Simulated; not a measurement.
Starting geometry of a relaxation: Sn(Me)Cl3 (intended: SMILES [CH3][Sn]([Cl])([Cl])[Cl]), torsions set: H6-C1-Sn2-Cl3 = 120 deg.

```xyz
8

C     -1.3010    -0.1818     0.0442
Sn     0.8946     0.1196    -0.0337
Cl     1.6540     0.5322    -2.1896
Cl     1.5647     1.9343     1.2593
Cl     2.0673    -1.7229     0.7507
H     -1.4800    -1.1734     0.4391
H     -1.7153     0.5792     0.6954
H     -1.6842    -0.0873    -0.9652
```
Charge 0, spin multiplicity 1.

Method: PBE-D3(BJ)/def2-TZVP with def2 ECPs, restricted as run.

After 5 energy evaluations the energy has fallen by 4.25 kJ/mol and the intended bonds are there. The end point (C3v): first-order saddle, 54i cm⁻¹. The set torsions now read 120°. The lowest imaginary mode moves mainly H7, H8, H6. The symmetry of the start probably held the run here.
Pushed off the saddle, the structure relaxes by a further 0.80 kJ/mol and now the bonds are those of the previous point (now against before: another conformation, Cl–Sn–C–H torsions 60° against 0/120°). The end point (C3v): minimum. The set torsions now read 180°.

Final geometry:
Bond lengths (Å): C1–Sn2 2.138, C1–H6 1.095, C1–H7 1.095, C1–H8 1.095, Sn2–Cl3 2.335, Sn2–Cl4 2.335, Sn2–Cl5 2.335; angles (°): Sn2–C1–H6 108.0, Sn2–C1–H7 108.0, Sn2–C1–H8 108.0, H6–C1–H7 110.9, H6–C1–H8 110.9, H7–C1–H8 110.9, C1–Sn2–Cl3 111.9, C1–Sn2–Cl4 111.9, C1–Sn2–Cl5 111.9, Cl3–Sn2–Cl4 107.0, Cl3–Sn2–Cl5 106.9, Cl4–Sn2–Cl5 107.0.

Bonds are judged by distance (1.2 times the sum of covalent radii, 1.32 for bridging hydrogen, 1.5 where pieces are held stiffly; atoms across a flat four-ring of two O, N, S or halogen bridges, and doubly bridged s-block atoms, are not joined).
